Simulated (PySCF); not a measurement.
**Th⁴⁵⁺: ionisation energy**

Th⁴⁵⁺ [Kr] 4d9 [4d3/2^4 4d5/2^5, M_J = 5/2] → Th⁴⁶⁺ [Kr] 4d8 [4d3/2^4 4d5/2^4, M_J = 4], as a difference of total energies. Calculation: PySCF 2.14, in an even-tempered Gaussian basis (16 s from 6 bohr⁻², ratio 2.8; 14 p from 7.8 bohr⁻², ratio 2.8; 9 d from 7.8 bohr⁻², ratio 2.8; 3 f from 34 bohr⁻², ratio 3); the two-component X2C-1e Hamiltonian. Correlated levels: [Ar] 3d10 frozen; the 90 highest virtual spinors dropped. "Screened" scales the spin-orbit matrix elements by Boettger's factors to mimic the two-electron term; Breit and QED terms are absent.

```tsv
method	ionisation energy (eV)
GHF (spin-free)	2473.9
GMP2 (spin-free)	2474.4
GHF (screened spin-orbit)	2454.1
GMP2 (screened spin-orbit)	2454.6
```

Breit and QED terms and the two-electron picture change are absent.

The spin-free rows relax to the high-spin LS determinant and lack the spin-orbit shift.

The labels give the starting determinants; with spin-orbit coupling the two ends relaxed to ⟨J²⟩ = 8.75, ⟨L²⟩ = 6.21, ⟨S²⟩ = 0.96 and ⟨J²⟩ = 20.00, ⟨L²⟩ = 13.40, ⟨S²⟩ = 1.91.

For comparison: 2455 ± 4 eV (theoretical estimate listed by NIST; NIST Atomic Spectra Database, ionization energies).
